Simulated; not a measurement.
Reactions of CH7BOSi (`OBC[SiH3]`).

Computed with an electronic-structure code on PBE0-D4/def2-TZVP structures; ΔE is electronic, products minus reactants. CBS: MP2 limit from def2 TZ/QZ plus the TZ coupled-cluster correction, frozen cores. This one scheme is used for every species. DFT in def2-TZVPP. def2 core potentials past Kr. For Ge, Se, Sn outer-core shells are correlated without core-valence functions, which leaves a few kJ/mol of doubt a bond. Scalar relativity is left out up to krypton. Each species was taken in one conformer, which may not be the lowest.

```json
{"reaction": "`OBC[SiH3]` + `N=C(N)O` → `N/C(O)=N\\[SiH3]` + `CBO`", "CCSD(T)/CBS(def2) (kJ/mol)": "-58"}
{"reaction": "`OBC[SiH3]` + `C#CC` → `CC#CBO` + `C[SiH3]`", "CCSD(T)/CBS(def2) (kJ/mol)": "-33"}
{"reaction": "`OBC[SiH3]` + H–F → `OBF` + `C[SiH3]`", "CCSD(T)/CBS(def2) (kJ/mol)": "?"}
{"reaction": "`OBC[SiH3]` + `[BH2][SnH2][CH3]` → `[CH3][SnH2][BH][SiH3]` + `CBO`", "CCSD(T)/CBS(def2) (kJ/mol)": "?"}
{"reaction": "`OBC[SiH3]` + `OPS` → `OP([SiH3])S` + `CBO`", "CCSD(T)/CBS(def2) (kJ/mol)": "-2"}
{"reaction": "`OBC[SiH3]` + `O[CH2][GeH3]` → `O[BH][GeH2][CH2]O` + `C[SiH3]`", "CCSD(T)/CBS(def2) (kJ/mol)": "29"}
{"reaction": "`OBC[SiH3]` + `COC[SeH]` → `COBO` + `[SiH3]CC[SeH]`", "CCSD(T)/CBS(def2) (kJ/mol)": "-145"}
{"reaction": "`OBC[SiH3]` + `[CH3][AlH][Cl]` → `[CH3][Al]([Cl])[BH]O` + `C[SiH3]`", "CCSD(T)/CBS(def2) (kJ/mol)": "53"}
{"reaction": "`OBC[SiH3]` + `O[Si](F)(Cl)O[SiH3]` → `F[Si](Cl)(O[SiH3])O[SiH3]` + `CBO`", "CCSD(T)/CBS(def2) (kJ/mol)": "?"}
{"reaction": "`OBC[SiH3]` + `C=NC(C)(F)F` → `C=NBC[SiH3]` + `CC(O)(F)F`", "CCSD(T)/CBS(def2) (kJ/mol)": "35"}
```

Task: Fill in the missing values. (An estimate is asked.)

Result: Computed: `OBC[SiH3]` + H–F → `OBF` + `C[SiH3]`: -131.9 kJ/mol; `OBC[SiH3]` + `[BH2][SnH2][CH3]` → `[CH3][SnH2][BH][SiH3]` + `CBO`: +11.9 kJ/mol; `OBC[SiH3]` + `O[Si](F)(Cl)O[SiH3]` → `F[Si](Cl)(O[SiH3])O[SiH3]` + `CBO`: -100.3 kJ/mol.

Largest T1 diagnostic: 0.014, for `OP([SiH3])S`.

Wall-clock times of runs on species here (2 to 13 atoms): PBE0-D4/def2-TZVPP single point (25 runs), 0.15 to 11 s each on 2 to 4 threads, plus one NVIDIA H100 GPU for 2 of the runs; PBE0-D4/def2-TZVP vibrational analysis (16 runs), 1.2 s to 3.4 min each on 2 to 4 threads. They ran on various AMD EPYC, Arm Neoverse and Intel Xeon processors (where recorded). Some hosts and some GPUs were shared, and the program was a development build.
